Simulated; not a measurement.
Reactions of C2H10AlNSi, SMILES `C[SiH](C)[AlH][NH2]`.

Isolated molecules relaxed with PBE0-D4/def2-TZVP; ΔE leaves out vibrations. CBS: MP2 limit from def2 TZ/QZ plus the TZ coupled-cluster correction, frozen cores. This one scheme is used for every species. DFT in def2-TZVPP. For Ga outer-core shells are correlated without core-valence functions, which leaves a few kJ/mol of doubt a bond. Scalar relativity is left out up to krypton. Each species was taken in one conformer, which may not be the lowest.

```
                                                                                   reaction  ωB97X-V (kcal/mol)  r2SCAN-D4 (kcal/mol)  CCSD(T)/CBS(def2) (kcal/mol)
                                   `C[SiH](C)[AlH][NH2]` + HCl → `C[SiH](C)[AlH][Cl]` + NH₃               -17.9                 -18.0                         -17.8
`C[SiH](C)[AlH][NH2]` + `[NH2][Ga]([F])[Cl]` → `C[SiH](C)[AlH][Cl]` + `[NH2][Ga]([NH2])[F]`                 1.5                   2.1                           0.3
                   `C[SiH](C)[AlH][NH2]` + dimethylamine → `CN(C)[SiH](C)C` + `[NH2][AlH2]`               -13.6                 -12.7                         -13.7
                       `C[SiH](C)[AlH][NH2]` + silanol → `C[SiH](C)O[SiH3]` + `[NH2][AlH2]`               -30.2                 -29.4                         -30.1
                                              `C[SiH](C)[AlH][NH2]` → `C[SiH2][N](C)[AlH2]`                 5.5                   7.6                           6.1
                                           `C[SiH](C)[AlH][NH2]` → `C[NH][Al]([CH3])[SiH3]`                15.6                  16.0                          16.4
                                            `C[SiH](C)[AlH][NH2]` → `[CH3][AlH][NH][SiH2]C`               -15.1                 -14.9                         -15.7
              `C[SiH](C)[AlH][NH2]` + `C=N[SiH2]F` → `C[SiH](C)[SiH2]F` + `C=[N][AlH][NH2]`                -2.9                  -3.6                          -2.4
                            `C[SiH](C)[AlH][NH2]` + CH₃NH₂ → `C[NH][AlH][NH2]` + `C[SiH2]C`               -21.7                 -21.8                         -22.1
                                              `C[SiH](C)[AlH][NH2]` → `C[SiH](C)[NH][AlH2]`               -15.8                 -15.1                         -16.1
```

Largest T1 diagnostic: 0.013, for `C=N[SiH2]F`.

Wall-clock times of runs on species here (2 to 19 atoms): PBE0-D4/def2-TZVPP single point (21 runs), 0.2 to 11 s each on 2 to 4 threads, plus one NVIDIA H100 GPU for 2 of the runs; wB97X-V/def2-TZVPP single point (21 runs), 0.6 to 18 s each on 2 to 4 threads, plus one NVIDIA H100 GPU for 2 of the runs; PBE0-D4/def2-TZVP relaxation (21 runs), 0.65 s to 2.1 min each on 2 to 4 threads, plus one NVIDIA H100 GPU for 2 of the runs; PBE0-D4/def2-TZVP vibrational analysis (14 runs), 1.5 s to 6.3 min each on 2 to 4 threads. They ran on various AMD EPYC, Arm Neoverse and Intel Xeon processors (where recorded). Some hosts and some GPUs were shared, so the times are rough. The program was a development build.
